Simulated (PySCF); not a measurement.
Compound: Cu(THT)(CN), C5H8CuNS (singlet state).
Bonds: Cu1–S2, Cu1–C15, S2–C3, S2–C6, C3–C4, C4–C5, C5–C6, C15–N16. Hydrogens: H7, H8 on C3; H9, H10 on C4; H11, H12 on C5; H13, H14 on C6.

Computed with PBE0-D3(BJ)/def2-SVP geometry optimisation, gas phase in PySCF 2.14.0.

Task: Give the optimised bond lengths and angles.

Result: 
| bond | length (Å) |
| --- | --- |
| Cu1–S2 | 2.231 |
| Cu1–C15 | 1.859 |
| S2–C3 | 1.852 |
| S2–C6 | 1.839 |
| C3–C4, C5–C6 | 1.522 |
| C3–H7 and 3 like bonds | 1.099 |
| C4–C5 | 1.524 |
| C4–H9 and 3 like bonds | 1.102 |
| C15–N16 | 1.165 |

Bonds in one row agree within 0.01 Å and their mean is given. A selection of angles:
| angle | degrees |
| --- | --- |
| S2–Cu1–C15 | 174.5 |
| Cu1–S2–C3 | 99.6 |
| C3–S2–C6 | 93.6 |
| S2–C3–C4 | 106.3 |
| S2–C3–H7 | 108.1 |
| C4–C3–H7 | 113.2 |
| C4–C3–H8 | 112.4 |
| H7–C3–H8 | 108.6 |
| C3–C4–C5 | 107.7 |
| C3–C4–H9 | 110.5 |
| C5–C4–H9 | 112.4 |
| C5–C4–H10 | 109.4 |
| H9–C4–H10 | 107.3 |
| C4–C5–C6 | 105.9 |
| C6–C5–H12 | 111.1 |
| S2–C6–H13 | 108.5 |
| Cu1–C15–N16 | 178.2 |

Torsions: Cu1–S2–C3–C4 -104° (anticlinal); Cu1–S2–C6–C5 78° (synclinal); S2–C3–C4–C5 31° (synclinal); C3–C4–C5–C6 -49° (synclinal); C4–C5–C6–S2 43° (synclinal). The mirror-image conformer, all signs reversed, is as good.

Cu1 (copper bonded to C and S) is almost linear (angle 174.5°). S2 (sulfur bonded to 2 C and Cu) is pyramidal (angles 99.6°, 98.6° and 93.6°, sum 291.8°, 0.98 Å off the plane of its three neighbours).

Point group: C1 (no symmetry element, even within 0.4 Å). Whether it is a minimum is left open (no frequencies).

Time: 3.5 min wall; peak memory 0.74 GiB. Hardware: Arm Neoverse V1, one thread, shared host with 32 logical CPUs at a one-minute load of 8.2. This is the geometry optimisation.
